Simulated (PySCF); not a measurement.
CmB: from constants to spectrum

ROHF-MP2 constants of CmB, decet, about 7.1 electrons in the 5f shell (Mulliken) (Cm ANO-RCC-VDZP, B ANO-RCC-VDZP; spin-free X2C with a Gaussian nucleus (PySCF 2.14); masses 247.0703 and 11.0093 u):

| Quantity | Value |
| --- | --- |
| ωe | 506.8 cm⁻¹ |
| ωexe | 2.27 cm⁻¹ |
| Be | 0.28469 cm⁻¹ |
| αe | 0.00171 cm⁻¹ |
| D (centrifugal) | 3.59e-07 cm⁻¹ |

(1) Give the vibrational terms G(v) and spacings up to v = 6.

Correlated steps freeze 35 core orbitals. Spin–orbit coupling is left out, which matters for elements this heavy, above all for dissociation energies. With d or f electrons several states lie close, and the lowest PBE0 determinant need not be the measured ground state.

Answers

(1) G(v) = ωe(v+½) − ωexe(v+½)².

```csv
v,G(v) (cm⁻¹),G(v) − G(v−1),Bv (cm⁻¹)
0,252.8,,0.2838
1,755.1,502.3,0.2821
2,1252.8,497.7,0.2804
3,1746.0,493.2,0.2787
4,2234.6,488.6,0.2770
5,2718.7,484.1,0.2753
6,3198.3,479.6,0.2736
```
